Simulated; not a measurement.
Species: Cf73+. Configuration: [Ne] 3s2 3p5.75 3d7 4f0.25 (fractional occupations, a model configuration). Method: Dirac Kohn-Sham, PBEsol, spin-unpolarised, spherical densities, point nucleus; open shells fill j = l - 1/2 first; computed with a radial shooting solver on a logarithmic mesh with Libxc functionals.

Unscreened Slater integrals over Kohn-Sham orbitals (hartree). Large and small components are both included. Empty in this configuration: 4s1/2.

| integral | value |
|---|---|
| F0(4f5/2,4f5/2) | 3.9471 |
| F2(4f5/2,4f5/2) | 2.1702 |
| F4(4f5/2,4f5/2) | 1.4387 |
| F0(4f5/2,3d5/2) | 4.7465 |
| F2(4f5/2,3d5/2) | 1.8704 |
| F4(4f5/2,3d5/2) | 1.0773 |
| G1(4f5/2,3d5/2) | 1.7951 |
| G3(4f5/2,3d5/2) | 1.0807 |
| G5(4f5/2,3d5/2) | 0.75503 |
| F0(4f5/2,3d3/2) | 4.7708 |
| F2(4f5/2,3d3/2) | 1.7965 |
| G1(4f5/2,3d3/2) | 1.7443 |
| G3(4f5/2,3d3/2) | 1.0450 |
| F0(4f5/2,3p3/2) | 4.6500 |
| F2(4f5/2,3p3/2) | 2.0646 |
| G2(4f5/2,3p3/2) | 1.6759 |
| G4(4f5/2,3p3/2) | 1.1303 |
| F0(4f5/2,4s1/2) | 3.6939 |
| G3(4f5/2,4s1/2) | 1.1613 |
| F0(3d5/2,3d5/2) | 7.3337 |
| F2(3d5/2,3d5/2) | 3.7951 |
| F4(3d5/2,3d5/2) | 2.4561 |
| F0(3d5/2,3d3/2) | 7.4858 |
| F2(3d5/2,3d3/2) | 3.8378 |
| G2(3d5/2,3d3/2) | 3.6988 |
| G4(3d5/2,3d3/2) | 2.3916 |
| F0(3d5/2,3p3/2) | 6.7990 |
| F2(3d5/2,3p3/2) | 3.2334 |
| G1(3d5/2,3p3/2) | 3.3508 |
| G3(3d5/2,3p3/2) | 2.2643 |
| F0(3d5/2,4s1/2) | 4.4124 |
| G2(3d5/2,4s1/2) | 0.44823 |
| F0(3d3/2,3d3/2) | 7.6525 |
| F2(3d3/2,3d3/2) | 3.8975 |
| F0(3d3/2,3p3/2) | 6.9195 |
| F2(3d3/2,3p3/2) | 3.2116 |
| G1(3d3/2,3p3/2) | 3.2302 |
| G3(3d3/2,3p3/2) | 2.1809 |
| F0(3d3/2,4s1/2) | 4.4519 |
| G2(3d3/2,4s1/2) | 0.43833 |
| F0(3p3/2,3p3/2) | 6.4992 |
| F2(3p3/2,3p3/2) | 3.2037 |
| F0(3p3/2,4s1/2) | 4.3185 |
| G1(3p3/2,4s1/2) | 0.47460 |
| F0(4s1/2,4s1/2) | 3.5608 |

The run behind this needed 0.14 s (wall time) on one thread (processor not recorded).
